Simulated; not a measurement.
Values are calculated unless marked as measured or tabulated.
The neon ion Ne+, 9 electrons, occupied as [He] 2s2 2p5.

Level of theory: non-relativistic Kohn-Sham, TPSS, spin-unpolarised, spherical densities, point nucleus; meta-GGA in the generalised Kohn-Sham scheme (a radial shooting solver on a logarithmic mesh with Libxc functionals).

Energy parts (Ry):
total: -256.29615
kinetic: 255.74758
electron-nucleus: -605.85292
Hartree: 117.65601
exchange-correlation: -23.84682

Orbitals (lengths in bohr, moments of r in powers of bohr; r(90%) holds 90 % of the orbital's charge):
| orbital | occ. | eigenvalue (Ry) | r(90%) |
|---|---|---|---|
| 1s | 2 | -62.98698 | 0.282 |
| 2s | 2 | -4.14378 | 1.37 |
| 2p | 5 | -2.38702 | 1.52 |

The highest occupied level is 2p at -32.477 eV. Virial ratio -V/T = 2.00214.

The run behind this took 0.04 s of wall time on one thread (processor not recorded).
